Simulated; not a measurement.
Species: a nucleus of charge 115.75 with 116 electrons. Configuration: [Rn] 5f14 6d10 7s2 7p4.

All-electron calculation, scalar-relativistic Kohn-Sham, PBE, spin-unpolarised, spherical densities, finite nucleus; Fermi nuclear charge, rms radius 6.12 fm (estimated from 0.836 A^(1/3) + 0.57 fm). Program: a radial shooting solver on a logarithmic mesh with Libxc functionals.

Energy parts (eV):
total: -1396980.96
kinetic: 1908442.35
electron-nucleus: -3776125.27
Hartree: 490508.24
exchange-correlation: -19806.28

Orbitals (lengths in bohr, moments of r in powers of bohr; <r^-3> diverges for s and p1/2; r(max) is where P^2 peaks; r(90%) holds 90 % of the orbital's charge):
| orbital | occ. | eigenvalue (eV) | r(90%) | <r^2> | r(max) | <r^-3> |
|---|---|---|---|---|---|---|
| 1s | 2 | -210695.3 | 0.0176 | 0.0001244 | 0.004780 | - |
| 2s | 2 | -43640.37 | 0.0613 | 0.001799 | 0.03201 | - |
| 2p | 6 | -31938.91 | 0.0656 | 0.001955 | 0.03042 | 136800 |
| 3s | 2 | -11799.21 | 0.150 | 0.01181 | 0.09342 | - |
| 3p | 6 | -8693.089 | 0.168 | 0.01464 | 0.1033 | 36550 |
| 3d | 10 | -6940.217 | 0.161 | 0.01261 | 0.08595 | 3037 |
| 4s | 2 | -3434.119 | 0.309 | 0.05268 | 0.2075 | - |
| 4p | 6 | -2430.845 | 0.353 | 0.06842 | 0.2354 | 10770 |
| 4d | 10 | -1765.096 | 0.373 | 0.07398 | 0.2386 | 848.0 |
| 4f | 14 | -1164.904 | 0.364 | 0.06627 | 0.2004 | 199.0 |
| 5s | 2 | -925.7374 | 0.595 | 0.2006 | 0.4118 | - |
| 5p | 6 | -588.9575 | 0.699 | 0.2744 | 0.4767 | 3158 |
| 5d | 10 | -343.1765 | 0.797 | 0.3487 | 0.5231 | 222.4 |
| 5f | 14 | -120.6093 | 0.961 | 0.4788 | 0.5685 | 39.98 |
| 6s | 2 | -185.5497 | 1.19 | 0.7967 | 0.8039 | - |
| 6p | 6 | -90.5065 | 1.50 | 1.247 | 0.9787 | 692.9 |
| 6d | 10 | -23.4909 | 2.09 | 2.301 | 1.224 | 32.47 |
| 7s | 2 | -19.0107 | 2.85 | 4.417 | 1.754 | - |
| 7p | 4 | -3.4394 | 4.81 | 11.67 | 2.552 | 58.67 |

The highest occupied level is 7p at -3.439 eV. Summed over all electrons, <r^2> = 102.3 bohr^2, which gives a Langevin (diamagnetic) susceptibility term of -81 x 10^-6 cm^3/mol. The electron density at the nucleus is 5.774e+07 e/bohr^3 (large components only).

Cost: the run behind this took 0.17 s on one thread (processor not recorded).
